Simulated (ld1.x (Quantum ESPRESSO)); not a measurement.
**Configuration tests for uranium (U) (TM)**

ld1.x (Quantum ESPRESSO) 7.5 input, shortened:

```
&input
   title='U', zed=92., rel=2, dft='PZ', iswitch=3,
   config='[Rn] 5f2 6d2 7s2 7p0', rel_dist='average'
 /
 &inputp
   pseudotype=2, tm=.true., lloc=0,
   nlcc=.false.
 /
4
6P  2  1   6.00   0.00  1.90  1.90  0.0
6D  3  2   2.00   0.00  4.00  4.00  0.0
5F  4  3   2.00   0.00  1.15  1.15  0.0
6S  1  0   2.00   0.00  1.55  1.55  0.0
 &test
   configts(1)='5f2 6s2 6p6 6d2 7s2 7p0'
 /
```

Open shells are filled in proportion to 2j + 1 (rel_dist='average').

Occupied shells without a wave of their own: 7s. They enter only through the test configuration that unscreens the potential.

Energies are relative to the spin-unpolarised reference configuration 5f2 6s2 6p6 6d2 7s2 7p0; without spin polarisation the order of configurations can differ from experiment. Not all tests gave a result: 4 of 7 tests not solved or not reliable. Left out of the table: 5f3 6s2 6p6 6d1 7s2 7p0 (solver errors, printed error -1383 eV); 5f4 6s2 6p6 6d0 7s1 7p0 (pseudo-atom not self-consistent, printed error -1360 eV); 5f3 6s2 6p6 6d1 7s0 7p2 (solver errors, printed error -1312 eV); 5f4 6s2 6p6 6d0 7s2 7p0 (pseudo-atom not self-consistent, printed error -1369 eV). The frozen-core shift is the all-electron ΔE with the core orbitals held at their reference shape minus the fully relaxed ΔE.

```json
{"valence configuration": "5f3 6s2 6p6 6d1 7s1 7p0", "charge": "+1", "ΔE all-electron (eV)": "4.978", "error AE − PS (meV)": "-129", "frozen-core shift (meV)": "+52"}
{"valence configuration": "5f3 6s2 6p6 6d1 7s0 7p0", "charge": "+2", "ΔE all-electron (eV)": "17.321", "error AE − PS (meV)": "-249", "frozen-core shift (meV)": "+53"}
{"valence configuration": "5f3 6s1 6p6 6d1 7s2 7p0", "charge": "+1", "ΔE all-electron (eV)": "50.896", "error AE − PS (meV)": "-16", "frozen-core shift (meV)": "+15"}
```

These tests converged, but a pseudo level misses the all-electron one widely, so the file describes the atom poorly there or has found another state: 5f3 6s2 6p6 6d1 7s1 7p0: empty 7p by 3.7 eV.

An occupied level of the Bessel-basis test differs from the generator's by 0.77 Ry, so cutoffs and ghosts were not judged.

The calculation behind this needed 20 s (wall time) on one thread (processor not recorded).
